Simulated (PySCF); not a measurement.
Someone meant to run MP2/3-21G (PySCF) on ClF (SMILES FCl), singlet, geometry from GFN2-xTB.

PySCF was given this input:
```python
from pyscf import gto, scf, mp

mol = gto.Mole()
mol.atom = '''
F    -0.00000000   -0.00000000   -2.07779265
Cl    0.00000000    0.00000000    1.10000788
'''
mol.basis = '3-21g'
mol.charge = 0
mol.spin = 0
mol.verbose = 4
mol.build()

mf = scf.RHF(mol)
mf.kernel()

pt = mp.MP2(mf)
pt.kernel()
print('E(MP2) = %.10f' % pt.e_tot)
mf.analyze()
```

It wrote (shortened):

```
PySCF version 2.14.0

[INPUT] verbose = 4
[INPUT] num. atoms = 2
[INPUT] num. electrons = 26
[INPUT] charge = 0
[INPUT] spin (= nelec alpha-beta = 2S) = 0
[INPUT] symmetry False subgroup None
[INPUT] Mole.unit = angstrom
[INPUT] Symbol           X                Y                Z      unit          X                Y                Z       unit  Magmom
[...]
nuclear repulsion = 25.4780350454407
number of shells = 12
number of NR pGTOs = 42
number of NR cGTOs = 22
basis = 3-21g
ecp = {}

******** <class 'pyscf.scf.hf.RHF'> ********
method = RHF
initial guess = minao
damping factor = 0
level_shift factor = 0
DIIS = <class 'pyscf.scf.diis.CDIIS'>
diis_start_cycle = 1
diis_space = 8
diis_damp = 0
SCF conv_tol = 1e-09
SCF conv_tol_grad = None
SCF max_cycles = 50
direct_scf = True
direct_scf_tol = 1e-13
Set gradient conv threshold to 3.16228e-05
Initial guess from minao.
init E= -555.161169807563
[...]
cycle= 1 E= -555.632731386067  delta_E= -0.472  |g|= 0.813  |ddm|= 1.34
[...]
cycle= 2 E= -555.235159766087  delta_E= 0.398  |g|= 1.66  |ddm|= 2.05
[...]
cycle= 3 E= -555.821266031546  delta_E= -0.586  |g|= 0.555  |ddm|= 1.11
[...]
cycle= 4 E= -555.875744524229  delta_E= -0.0545  |g|= 0.222  |ddm|= 0.26
[...]
cycle= 5 E= -555.88480721414  delta_E= -0.00906  |g|= 0.0517  |ddm|= 0.126
[...]
cycle= 6 E= -555.885222387115  delta_E= -0.000415  |g|= 0.0188  |ddm|= 0.0212
[...]
cycle= 7 E= -555.885287042471  delta_E= -6.47e-05  |g|= 0.000795  |ddm|= 0.0122
[...]
cycle= 8 E= -555.88528710115  delta_E= -5.87e-08  |g|= 0.000504  |ddm|= 0.000714
[...]
cycle= 9 E= -555.885287149967  delta_E= -4.88e-08  |g|= 1.3e-05  |ddm|= 0.000358
[...]
cycle= 10 E= -555.885287150003  delta_E= -3.55e-11  |g|= 2.39e-06  |ddm|= 1.24e-05
[...]
Extra cycle  E= -555.88528715  delta_E= 2.61e-12  |g|= 4.39e-06  |ddm|= 4.73e-06
converged SCF energy = -555.88528715

******** <class 'pyscf.mp.mp2.RMP2'> ********
nocc = 13, nmo = 22
E(RMP2) = -556.215856660712  E_corr = -0.330569510711809
E(SCS-RMP2) = -556.238081293212  E_corr = -0.352794143211469
E_corr(same-spin) = -0.0506414649723475
E_corr(oppo-spin) = -0.279928045739461
E(MP2) = -556.2158566607
**** SCF Summaries ****
Total Energy =                        -555.885287150000067
Nuclear Repulsion Energy =              25.478035045440695
One-electron Energy =                 -821.560942471399130
Two-electron Energy =                  240.197620275958400
Two-electron Coulomb Energy =          277.458314871860580
DFT Exchange-Correlation Energy =      -37.260694595902180
HOMO-LUMO gap [eV] =                     5.864365763851053
**** MO energy ****
[...]
 ** Mulliken pop on meta-lowdin orthogonal AOs  **
 ** Mulliken pop  **
[...]
 ** Mulliken atomic charges  **
charge of    0F =     -0.06187
charge of    1Cl =      0.06187
Dipole moment(X, Y, Z, Debye): -0.00000,  0.00000,  1.10456
```

Task: Find the mistake and give the fix.

Result: Coordinates in bohr were typed where the program reads ångström. The run ends without an error, but with the wrong result: -556.21586 Eh against -556.28389 Eh for the correct input (42.69 kcal/mol). Signs: nuclear repulsion 25.48 Eh in place of 48.15 Eh; MP2 correlation energy -0.3306 Eh in place of -0.1781 Eh. Mend: convert the coordinates to ångström or declare the unit.
```diff
 mol.atom = '''
-F    -0.00000000   -0.00000000   -2.07779265
-Cl    0.00000000    0.00000000    1.10000788
+    F    -0.000000   -0.000000   -1.099521
+    Cl    0.000000    0.000000    0.582099
 '''
```
